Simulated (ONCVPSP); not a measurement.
# Pseudopotential generation for curium (Cm): ONCV, PBEsol, fully relativistic.

ONCVPSP 4.0.1 was run on this input:

```
# ATOM AND REFERENCE CONFIGURATION
# atsym  z   nc   nv     iexc    psfile
  Cm 96.00   13    6  -116133      upf
#
#   n    l    f
    1    0    2.00
    2    0    2.00
    2    1    6.00
    3    0    2.00
    3    1    6.00
    3    2   10.00
    4    0    2.00
    4    1    6.00
    4    2   10.00
    4    3   14.00
    5    0    2.00
    5    1    6.00
    5    2   10.00
    5    3    7.00
    6    0    2.00
    6    1    6.00
    6    2    1.00
    7    0    1.00
    7    1    1.00
#
# PSEUDOPOTENTIAL AND OPTIMIZATION
# lmax
    3
#
#   l,   rc,      ep,       ncon, nbas, qcut
    0    2.20    0.00    3    7    7.20
    1    2.85    0.00    4    9    5.60
    2    3.75    0.00    4    9    3.40
    3    1.50    0.00    4    8   10.90
#
# LOCAL POTENTIAL
# lloc, lpopt,  rc(5),   dvloc0
    3    5    1.50    0.00
#
# VANDERBILT-KLEINMAN-BYLANDER PROJECTORs
# l, nproj, debl
    0    2    2.30
    1    2    0.60
    2    1    0.80
    3    0    2.70
#
# MODEL CORE CHARGE
# icmod, fcfact, rcfact
    0    0.00    0.00
#
# LOG DERIVATIVE ANALYSIS
# epsh1, epsh2, depsh
   -4.00    5.00    0.02
#
# OUTPUT GRID
# rlmax, drl
    6.00    0.01
#
# TEST CONFIGURATIONS
# ncnf
    4
# nvcnf
#   n    l    f
    6
    5    3    7.00
    6    0    2.00
    6    1    6.00
    6    2    1.00
    7    0    2.00
    7    1    0.00
#
    6
    5    3    7.00
    6    0    2.00
    6    1    6.00
    6    2    1.00
    7    0    1.00
    7    1    0.00
#
    6
    5    3    7.00
    6    0    2.00
    6    1    6.00
    6    2    1.00
    7    0    0.00
    7    1    0.00
#
    6
    5    3    7.00
    6    0    2.00
    6    1    6.00
    6    2    1.00
    7    0    0.00
    7    1    1.00
#
```

Command:

```bash
oncvpspr.x < Cm.dat > Cm.out
```

The program printed (shortened: citation, most of the input echo, consistency checks and plot data are left out):

```
ONCVPSP  (Optimized Norm-Conservinng Vanderbilt PSeudopotential)
relativistic version 4.0.1

#   n    l    f        energy (Ha)
    1    0    2.00    -4.7261027D+03
    2    0    2.00    -8.9729159D+02
    2    1    6.00    -6.9182303D+02    -8.6609481D+02
    3    0    2.00    -2.2970195D+02
    3    1    6.00    -1.7497390D+02    -2.1558154D+02
    3    2   10.00    -1.4508729D+02    -1.5311309D+02
    4    0    2.00    -6.0097512D+01
    4    1    6.00    -4.2852169D+01    -5.3670449D+01
    4    2   10.00    -3.0817827D+01    -3.2775414D+01
    4    3   14.00    -1.7016909D+01    -1.7545515D+01
    5    0    2.00    -1.3739467D+01
    5    1    6.00    -8.4646396D+00    -1.1165422D+01
    5    2   10.00    -4.3165799D+00    -4.7194540D+00
    5    3    7.00    -2.7719450D-01    -3.2858366D-01
    6    0    2.00    -2.1061515D+00
    6    1    6.00    -9.0683893D-01    -1.3453354D+00
    6    2    1.00    -1.0857483D-01    -1.3193585D-01
    7    0    1.00    -2.0201118D-01
    7    1    1.00    -5.9690813D-02    -8.7776690D-02

Reference configufation results
  iterations    33
  all-electron total energy (Ha)   -3.13587388D+04

Begin loop to  construct optimized pseudo wave functions
and semi-local pseudopoentials for all angular momenta

Calculating optimized projector #   1

 for l=   0

    Fraction of norm inside rc  0.962212
    Optimizing pswf for qcut=   7.19 a_B^-1,  ecut=  25.86 Ha
    Residual kinetic energy error=  1.70D-08 Ha

    Energy error per electron        Cutoff
         Ha          eV             Ha
         0.01000     0.27211       12.22
         0.00100     0.02721       15.67
         0.00010     0.00272       18.63
         0.00001     0.00027       21.02

Calculating optimized projector #   2

 for l=   0

    Fraction of norm inside rc  0.081522
    Optimizing pswf for qcut=   7.19 a_B^-1,  ecut=  25.86 Ha
    Residual kinetic energy error=  6.08D-09 Ha

    Energy error per electron        Cutoff
         Ha          eV             Ha
         0.01000     0.27211        9.66
         0.00100     0.02721       13.83
         0.00010     0.00272       17.19
         0.00001     0.00027       19.89

Calculating optimized projector #   1

 for l=   1

    Fraction of norm inside rc  0.950312
    Optimizing pswf for qcut=   5.60 a_B^-1,  ecut=  15.70 Ha
    Residual kinetic energy error=  5.38D-09 Ha

    Energy error per electron        Cutoff
         Ha          eV             Ha
         0.01000     0.27211        3.94
         0.00100     0.02721        5.22
         0.00010     0.00272        8.25
         0.00001     0.00027       11.04

Calculating optimized projector #   2

 for l=   1

    Fraction of norm inside rc  0.042622
    Optimizing pswf for qcut=   5.60 a_B^-1,  ecut=  15.70 Ha
    Residual kinetic energy error=  8.35D-09 Ha

    Energy error per electron        Cutoff
         Ha          eV             Ha
         0.01000     0.27211        2.62
         0.00100     0.02721        4.03
         0.00010     0.00272        6.08
         0.00001     0.00027       10.67

Calculating optimized projector #   1

 for l=   1

    Fraction of norm inside rc  0.985633
    Optimizing pswf for qcut=   5.60 a_B^-1,  ecut=  15.70 Ha
    Residual kinetic energy error=  1.13D-09 Ha

    Energy error per electron        Cutoff
         Ha          eV             Ha
         0.01000     0.27211        6.05
         0.00100     0.02721        8.00
         0.00010     0.00272        9.69
         0.00001     0.00027       11.16

Calculating optimized projector #   2

 for l=   1

    Fraction of norm inside rc  0.090814
    Optimizing pswf for qcut=   5.60 a_B^-1,  ecut=  15.70 Ha
    Residual kinetic energy error=  1.03D-08 Ha

    Energy error per electron        Cutoff
         Ha          eV             Ha
         0.01000     0.27211        4.03
         0.00100     0.02721        5.97
         0.00010     0.00272        7.46
         0.00001     0.00027        8.73

Calculating optimized projector #   1

 for l=   2

    Fraction of norm inside rc  0.735497
    Optimizing pswf for qcut=   3.40 a_B^-1,  ecut=   5.77 Ha
    Residual kinetic energy error=  1.87D-05 Ha

    Energy error per electron        Cutoff
         Ha          eV             Ha
         0.01000     0.27211        3.29
         0.00100     0.02721        4.37
         0.00010     0.00272        5.28
         0.00001     0.00027        7.17

Calculating optimized projector #   1

 for l=   2

    Fraction of norm inside rc  0.792249
    Optimizing pswf for qcut=   3.40 a_B^-1,  ecut=   5.77 Ha
    Residual kinetic energy error=  3.03D-05 Ha

    Energy error per electron        Cutoff
         Ha          eV             Ha
         0.01000     0.27211        3.46
         0.00100     0.02721        4.56
         0.00010     0.00272        5.47
         0.00001     0.00027       10.93

Calculating optimized projector #   1

 for l=   3

    Fraction of norm inside rc  0.740207
    Optimizing pswf for qcut=  10.91 a_B^-1,  ecut=  59.49 Ha
    Residual kinetic energy error=  9.23D-06 Ha

    Energy error per electron        Cutoff
         Ha          eV             Ha
         0.01000     0.27211       41.54
         0.00100     0.02721       48.69
         0.00010     0.00272       54.14
         0.00001     0.00027       59.75

Calculating optimized projector #   1

 for l=   3

    Fraction of norm inside rc  0.762983
    Optimizing pswf for qcut=  10.91 a_B^-1,  ecut=  59.49 Ha
    Residual kinetic energy error=  1.07D-05 Ha

    Energy error per electron        Cutoff
         Ha          eV             Ha
         0.01000     0.27211       41.99
         0.00100     0.02721       49.10
         0.00010     0.00272       54.46
         0.00001     0.00027       60.11

Construct Vanderbilt / Kleinmman-Bylander projectors

B matrix Hermiticity error, ll=  0  kap= -1
   1   2    2.1958D-04

  Orthonormal projector coefficients  1.4942E+01  1.5239E+00

B matrix Hermiticity error, ll=  1  kap= -2
   1   2    4.4411D-05

  Orthonormal projector coefficients  1.0790E+01  5.2825E-01

B matrix Hermiticity error, ll=  1  kap=  1
   1   2    9.1116D-05

  Orthonormal projector coefficients  1.1199E+01  7.2547E-01

 Orthonormal scalar projector coefficients, l =  1
  1.0874E+01  5.9627E-01  4.7825E-02  2.9165E-03

 Orthonormal spin-orbit projector coefficients, l =  1
 -1.3078E+00  8.1769E-01  1.1554E-01 -2.9276E-02

 Orthonormal scalar projector coefficients, l =  2
  5.5453E+00  2.3569E-03

 Orthonormal spin-orbit projector coefficients, l =  2
 -2.7059E-01  3.2200E-02

 Orthonormal scalar projector coefficients, l =  3

 Orthonormal spin-orbit projector coefficients, l =  3

Pseudoatom total energy  -96.080497

Diagnostic tests using Vanderbilt-Kleinman-Bylander pseudopotentials
  relativistic with J = L +/- 1/2 projectors

   l  kap   rcore       rmatch      e in        delta e    norm test   slope test

   0  -1   2.2076235   2.2746517  -2.1061515   0.0000021   1.0001741   1.0001653
   0  -1   2.2076235   2.2746517  -0.2020112   0.0000027   1.0000358   1.0000218

   1  -2   2.8552108   2.9419012  -0.9068389   0.0000006   1.0001207   1.0001207
   1   1   2.8552108   2.9419012  -1.3453354  -0.0000000   1.0001080   1.0000992
   1  -2   2.8552108   2.9419012  -0.0596908   0.0000004   1.0000150   1.0000118
   1   1   2.8552108   2.9419012  -0.0877767   0.0000021   0.9999816   0.9999610

   2  -3   3.7596316   3.8737822  -0.1085748  -0.0000003   0.9999991   1.0000031
   2   2   3.7596316   3.8737822  -0.1319358  -0.0000001   1.0000003   0.9999982

   3  -4   1.5054081   1.5511155  -0.2771945  -0.0215642   1.0081626   0.9821515
   3   3   1.5054081   1.5511155  -0.3285837   0.0298250   0.9885727   1.0228281

Diagnostic tests using Vanderbilt-Kleinman-Bylander pseudopotentials
  relativistic with scalar and spin-orbit non-local projectors

   l  kap   rcore       rmatch      e in        delta e    norm test   slope test

   0  -1   2.2076235   2.2746517  -2.1061515   0.0000021   1.0001741   1.0001653
   0  -1   2.2076235   2.2746517  -0.2020112   0.0000027   1.0000358   1.0000218

   1  -2   2.8552108   2.9419012  -0.9068389  -0.0000599   1.0002091   1.0001607
   1   1   2.8552108   2.9419012  -1.3453354  -0.0001014   1.0002377   1.0001805
   1  -2   2.8552108   2.9419012  -0.0596908  -0.0000048   0.9998815   1.0000328
   1   1   2.8552108   2.9419012  -0.0877767  -0.0000062   0.9998910   1.0000516

   2  -3   3.7596316   3.8737822  -0.1085748  -0.0005579   1.0015603   0.9969535
   2   2   3.7596316   3.8737822  -0.1319358  -0.0006684   1.0016491   0.9975261

   3  -4   1.5054081   1.5511155  -0.2771945  -0.0215642   1.0081626   0.9821515
   3   3   1.5054081   1.5511155  -0.3285837   0.0298250   0.9885727   1.0228281

Ghost test for J = L + 1/2

 Testing for bound ghosts
   n   l    E NL Schr. Eq   E Basis Diag.   E Cutoff

       0                       -8.361100     39.18  WARNING - GHOST(-)
   1   0       -2.106149       -2.105764     39.18
   2   0       -0.202008       -0.182916     39.18

       1                       -1.937755     48.89  WARNING - GHOST(-)
   2   1       -0.906838       -0.906769     48.89
   3   1       -0.059690       -0.035205     48.89

       2                       -0.401401     24.41  WARNING - GHOST(-)
   3   2       -0.108575       -0.108312     24.41

 Testing for highly-localized positive-energy ghosts
       l    <radius>/rc     E Basis Diag.   E Cutoff

Ghost test for J = L - 1/2

 Testing for bound ghosts
   n   l    E NL Schr. Eq   E Basis Diag.   E Cutoff

       0                       -8.361100     39.18  WARNING - GHOST(-)
   1   0       -2.106149       -2.105764     39.18
   2   0       -0.202008       -0.182916     39.18

   2   1       -1.345335       -1.345246     48.89
       1                       -0.135707     48.89  WARNING - GHOST(-)
   3   1       -0.087775       -0.075235     48.89

   3   2       -0.131936       -0.131734     24.41

 Testing for highly-localized positive-energy ghosts
       l    <radius>/rc     E Basis Diag.   E Cutoff

       2        0.297411        0.100500     24.41  WARNING - GHOST(+)

Test configuration 0

   n   l kap    f        eae           eps        diff
   1   0  -1  2.0000-4726.10270639
   2   0  -1  2.0000 -897.29158547
   2   1  -2  4.0000 -691.82302933
   2   1   1  2.0000 -866.09480626
   3   0  -1  2.0000 -229.70195394
   3   1  -2  4.0000 -174.97389793
   3   1   1  2.0000 -215.58153755
   3   2  -3  6.0000 -145.08729105
   3   2   2  4.0000 -153.11308823
   4   0  -1  2.0000  -60.09751246
   4   1  -2  4.0000  -42.85216862
   4   1   1  2.0000  -53.67044851
   4   2  -3  6.0000  -30.81782688
   4   2   2  4.0000  -32.77541352
   4   3  -4  8.0000  -17.01690902
   4   3   3  6.0000  -17.54551486
   5   0  -1  2.0000  -13.73946694
   5   1  -2  4.0000   -8.46463962
   5   1   1  2.0000  -11.16542175
   5   2  -3  6.0000   -4.31657995
   5   2   2  4.0000   -4.71945402
   5   3  -4  4.0000   -0.27719450   -0.29875867   -2.16E-02
   5   3   3  3.0000   -0.32858366   -0.29875867    2.98E-02
   6   0  -1  2.0000   -2.10615150   -2.10614944    2.06E-06
   6   1  -2  4.0000   -0.90683893   -0.90683834    5.93E-07
   6   1   1  2.0000   -1.34533536   -1.34533539   -3.24E-08
   6   2  -3  0.6000   -0.10857483   -0.10857518   -3.41E-07
   6   2   2  0.4000   -0.13193585   -0.13193595   -9.87E-08
   7   0  -1  1.0000   -0.20201118   -0.20200845    2.73E-06
   7   1  -2  0.6667   -0.05969081   -0.05969042    3.90E-07
   7   1   1  0.3333   -0.08777669   -0.08777456    2.13E-06

    Total energies and differences
      AE_ref= -3.13587388E+04  AE_tst= -3.13587388E+04  dif=  0.00E+00
      PS_ref= -9.60804966E+01  PS_tst= -9.60804966E+01  dif=  2.70E-13
      PSP excitation error= -2.70E-13

Test configuration 1

psatom_r: WARNING lschvkbb convergence error n,l,kap,iter=   4   3   3

ea(ii),et,emin,emax -2.728811E-01 -2.455930E-01 -2.455930E-01 -2.455930E-01

psatom_r: WARNING lschvkbb convergence error n,l,kap,iter=   4   3  -4

ea(ii),et,emin,emax -2.427586E-01 -2.184828E-01 -2.184828E-01 -2.184828E-01

psatom_r: WARNING lschvkbb convergence error n,l,kap,iter=   1   0  -1

ea(ii),et,emin,emax -2.049296E+00 -1.844366E+00 -1.844366E+00 -1.844366E+00

psatom_r: WARNING lschvkbb convergence error n,l,kap,iter=   2   1  -2

ea(ii),et,emin,emax -8.511428E-01 -9.362571E-01 -9.362571E-01 -9.362571E-01

psatom_r: WARNING lschvkbb convergence error n,l,kap,iter=   3   2  -3

ea(ii),et,emin,emax -6.725374E-02 -7.397911E-02 -7.397911E-02 -7.397911E-02

psatom_r: WARNING lschvkbb convergence error n,l,kap,iter=   2   0  -1

ea(ii),et,emin,emax -1.677402E-01 -1.509662E-01 -1.509662E-01 -1.509662E-01
run_config_r: WARNING for fully non-local PS atom,
 WARNING no output for configuration 2

Test configuration 2

   n   l kap    f        eae           eps        diff
   1   0  -1  2.0000-4726.28396772
   2   0  -1  2.0000 -897.47230912
   2   1  -2  4.0000 -692.00375472
   2   1   1  2.0000 -866.27563594
   3   0  -1  2.0000 -229.88248383
   3   1  -2  4.0000 -175.15442494
   3   1   1  2.0000 -215.76208417
   3   2  -3  6.0000 -145.26780142
   3   2   2  4.0000 -153.29360454
   4   0  -1  2.0000  -60.27801193
   4   1  -2  4.0000  -43.03266283
   4   1   1  2.0000  -53.85095038
   4   2  -3  6.0000  -30.99831169
   4   2   2  4.0000  -32.95590133
   4   3  -4  8.0000  -17.19738407
   4   3   3  6.0000  -17.72599071
   5   0  -1  2.0000  -13.91987785
   5   1  -2  4.0000   -8.64504877
   5   1   1  2.0000  -11.34583364
   5   2  -3  6.0000   -4.49695694
   5   2   2  4.0000   -4.89983926
   5   3  -4  4.0000   -0.45747899   -0.47963777   -2.22E-02
   5   3   3  3.0000   -0.50889631   -0.47963777    2.93E-02
   6   0  -1  2.0000   -2.28637884   -2.28681283   -4.34E-04
   6   1  -2  4.0000   -1.08745879   -1.08771392   -2.55E-04
   6   1   1  2.0000   -1.52572042   -1.52613244   -4.12E-04
   6   2  -3  0.6000   -0.27942627   -0.27951422   -8.80E-05
   6   2   2  0.4000   -0.30525114   -0.30540236   -1.51E-04
   7   0  -1  1.0000   -0.36457494   -0.36459369   -1.88E-05
   7   1  -2  0.0000   -0.19029262   -0.19029262    0.00E+00
   7   1   1  0.0000   -0.23186108   -0.23186108    0.00E+00

    Total energies and differences
      AE_ref= -3.13587388E+04  AE_tst= -3.13586036E+04  dif=  1.35E-01
      PS_ref= -9.60804966E+01  PS_tst= -9.59453273E+01  dif=  1.35E-01
      PSP excitation error=  3.06E-06

Test configuration 3

   n   l kap    f        eae           eps        diff
   1   0  -1  2.0000-4726.55944466
   2   0  -1  2.0000 -897.74582928
   2   1  -2  4.0000 -692.27720396
   2   1   1  2.0000 -866.54941295
   3   0  -1  2.0000 -230.15513470
   3   1  -2  4.0000 -175.42705260
   3   1   1  2.0000 -216.03478675
   3   2  -3  6.0000 -145.54041314
   3   2   2  4.0000 -153.56624365
   4   0  -1  2.0000  -60.55074216
   4   1  -2  4.0000  -43.30539069
   4   1   1  2.0000  -54.12368086
   4   2  -3  6.0000  -31.27101134
   4   2   2  4.0000  -33.22860593
   4   3  -4  8.0000  -17.47000804
   4   3   3  6.0000  -17.99861315
   5   0  -1  2.0000  -14.19245983
   5   1  -2  4.0000   -8.91772459
   5   1   1  2.0000  -11.61843498
   5   2  -3  6.0000   -4.76973218
   5   2   2  4.0000   -5.17258089
   5   3  -4  4.0000   -0.72947335   -0.75296455   -2.35E-02
   5   3   3  3.0000   -0.78115574   -0.75296455    2.82E-02
   6   0  -1  2.0000   -2.56005791   -2.56149452   -1.44E-03
   6   1  -2  4.0000   -1.35838027   -1.35923722   -8.57E-04
   6   1   1  2.0000   -1.79891132   -1.80013353   -1.22E-03
   6   2  -3  0.6000   -0.52061653   -0.52066176   -4.52E-05
   6   2   2  0.4000   -0.55115727   -0.55125463   -9.74E-05
   7   0  -1  0.0000   -0.57989848   -0.57989848    0.00E+00
   7   1  -2  0.0000   -0.36691886   -0.36691886    0.00E+00
   7   1   1  0.0000   -0.42425315   -0.42425315    0.00E+00

    Total energies and differences
      AE_ref= -3.13587388E+04  AE_tst= -3.13581327E+04  dif=  6.06E-01
      PS_ref= -9.60804966E+01  PS_tst= -9.54742470E+01  dif=  6.06E-01
      PSP excitation error= -1.92E-04

Test configuration 4

   n   l kap    f        eae           eps        diff
   1   0  -1  2.0000-4726.33854078
   2   0  -1  2.0000 -897.52604447
   2   1  -2  4.0000 -692.05742933
   2   1   1  2.0000 -866.32941911
   3   0  -1  2.0000 -229.93592526
   3   1  -2  4.0000 -175.20785635
   3   1   1  2.0000 -215.81553534
   3   2  -3  6.0000 -145.32122712
   3   2   2  4.0000 -153.34703755
   4   0  -1  2.0000  -60.33157959
   4   1  -2  4.0000  -43.08623709
   4   1   1  2.0000  -53.90451407
   4   2  -3  6.0000  -31.05187594
   4   2   2  4.0000  -33.00946420
   4   3  -4  8.0000  -17.25091260
   4   3   3  6.0000  -17.77951662
   5   0  -1  2.0000  -13.97348351
   5   1  -2  4.0000   -8.69871715
   5   1   1  2.0000  -11.39945047
   5   2  -3  6.0000   -4.55071512
   5   2   2  4.0000   -4.95356766
   5   3  -4  4.0000   -0.51097656   -0.53351195   -2.25E-02
   5   3   3  3.0000   -0.56253263   -0.53351195    2.90E-02
   6   0  -1  2.0000   -2.34109298   -2.34182634   -7.33E-04
   6   1  -2  4.0000   -1.14032714   -1.14072801   -4.01E-04
   6   1   1  2.0000   -1.58010041   -1.58068193   -5.82E-04
   6   2  -3  0.6000   -0.31912945   -0.31911787    1.16E-05
   6   2   2  0.4000   -0.34657979   -0.34653960    4.02E-05
   7   0  -1  0.0000   -0.39625964   -0.39625964    0.00E+00
   7   1  -2  0.6667   -0.21931200   -0.21934632   -3.43E-05
   7   1   1  0.3333   -0.26155012   -0.26162185   -7.17E-05

    Total energies and differences
      AE_ref= -3.13587388E+04  AE_tst= -3.13584419E+04  dif=  2.97E-01
      PS_ref= -9.60804966E+01  PS_tst= -9.57835522E+01  dif=  2.97E-01
      PSP excitation error= -7.46E-05
```

Note: ghosts flagged at negative energy: s at -227.5 eV, p3/2 at -52.7 eV, d5/2 at -10.9 eV, p1/2 at -3.7 eV; GHOST(+) flagged for d3/2 at 2.73 eV. A true bound ghost makes a file unfit for plane-wave use. The potential misses its own reference levels by up to 0.8 eV.

The run took about 9.5 s on one core of a shared server CPU.
